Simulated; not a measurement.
Species: W+. Configuration: [Xe] 4f14 5d4 6s0.75 5f0.25 (fractional occupations, a model configuration). Calculated with a radial shooting solver on a logarithmic mesh with Libxc functionals: Dirac Kohn-Sham, PBE, spin-unpolarised, spherical densities, finite nucleus; open shells fill j = l - 1/2 first; Fermi nuclear charge, rms radius 5.3658 fm.

Spin-orbit splittings of the eigenvalues, e(l+1/2) - e(l-1/2), with zeta = 2 splitting/(2l+1) and mean radii in bohr:

\begin{tabular}{lrrrrr}
shell & occ. & splitting (eV) & zeta (eV) & <r> j=l-1/2 & <r> j=l+1/2 \\ \hline
2p & 6 & 1353 & 901.8 & 0.06365 & 0.07161 \\
3p & 6 & 292.5 & 195.0 & 0.1906 & 0.2053 \\
3d & 10 & 63.61 & 25.44 & 0.1797 & 0.1842 \\
4p & 6 & 67.78 & 45.19 & 0.4546 & 0.4878 \\
4d & 10 & 12.49 & 4.996 & 0.5047 & 0.5162 \\
4f & 14 & 2.237 & 0.6391 & 0.6032 & 0.6130 \\
5p & 6 & 9.775 & 6.516 & 1.179 & 1.283 \\
5d & 4 & 0.7782 & 0.3113 & 1.918 & 1.989 \\
5f & 0.25 & 0.0001686 & 0.00004816 & 11.32 & 11.32 \\
6p & 0 & 0.8287 & 0.5525 & 3.654 & 3.963 \\
\end{tabular}

Run time: the run behind this needed 0.22 s (wall time) on one thread (processor not recorded).
